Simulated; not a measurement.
Calculated with an electronic-structure code (gas phase, PBE0-D4/def2-TZVP geometries, no zero-point term in ΔE). CCSD(T)/CBS adds triple-zeta CCSD(T) − MP2 to the extrapolated MP2 energy (def2 sets, frozen cores). This one scheme is used for every species. Functionals use def2-TZVPP. For Ga outer-core shells are correlated without core-valence functions, which leaves a few kJ/mol of doubt a bond. Scalar relativity is left out up to krypton. One conformer a species, not always the lowest. Close contacts that the SMILES don't draw, and that count in the energies: S···Ga 2.84 Å in `[CH3][GaH][SiH2]S`.

`S[SiH2]S` + `[CH3][GaH2]` → `[CH3][GaH][SiH2]S` + H₂S  (formal exchange of groups at the Si–S bond)

`S[SiH2]S`:

Z-matrix (Å, degrees):
```
Si
S 1 2.126
S 1 2.137 2 108.8
H 1 1.482 2 104.0 3 120.9
H 1 1.484 2 113.0 3 -120.3
H 2 1.344 1 94.4 3 59.4
H 3 1.345 1 93.8 2 -156.0
```

`[CH3][GaH2]`:

Z-matrix (Å, degrees):
```
C
Ga 1 1.966
H 1 1.092 2 111.3
H 1 1.096 2 108.8 3 117.6
H 1 1.090 2 112.4 3 -123.0
H 2 1.574 1 121.1 3 142.3
H 2 1.575 1 120.1 3 -38.7
```

`[CH3][GaH][SiH2]S`:

Z-matrix (Å, degrees):
```
C
Ga 1 1.967
H 1 1.091 2 110.8
H 1 1.090 2 111.6 3 -121.7
H 1 1.094 2 109.2 3 118.8
Si 2 2.364 1 119.6 3 131.6
S 2 2.844 1 108.8 3 78.2
H 2 1.572 1 124.2 3 -39.0
H 6 1.487 2 120.1 1 6.7
H 6 1.488 2 128.5 1 166.4
H 7 1.344 2 83.2 1 -146.2
```

H₂S:

Cartesian coordinates in Å:
```
S -0.160 0.446 0.399
H -0.399 -0.872 0.335
H 0.559 0.426 -0.733
```

| level | ΔE (kJ/mol) |
| --- | --- |
| PBE-D4 | 28.3 |
| CCSD/def2-TZVPP | 43.0 |

**Question.** What does CCSD(T)/CBS give? (Best estimate.)

**Answer.** Computed: +40.8 kJ/mol. The listed levels differ from it by -12.5, 2.2 kJ/mol.

Largest T1 diagnostic among the species: 0.013.

From PBE to PBE0 (25 % exact exchange), in def2-TZVPP and without D4, ΔE moves by +7.5 kJ/mol. In def2-TZVPP, CCSD(T) changes the Hartree–Fock value by −32.0 kJ/mol (the triples alone add −4.4 kJ/mol) and MP2 changes it by −25.4 kJ/mol.

CCSD(T)/CBS has its own doubt, a few kJ/mol and more with outer-core shells, so smaller differences from it don't rank the levels.

Wall times of runs on species here (3 to 11 atoms): PBE-D4/def2-TZVPP single point (4 runs), 0.2 to 2.5 s each on 2 to 4 threads; PBE0-D4/def2-TZVPP single point (4 runs), 0.25 to 3.3 s each on 2 to 4 threads; PBE0-D4/def2-TZVP relaxation (4 runs), 0.6 to 48 s each on 2 to 4 threads; CCSD(T)/def2-TZVPP single point (4 runs), 0.3 s to 2.3 min each on 2 to 4 threads; PBE0-D4/def2-TZVP vibrational analysis (3 runs), 2.9 to 75 s each on 2 threads. The processor was Arm Neoverse V2 (where recorded). Some hosts were shared, so the times are rough. The program was a development build.
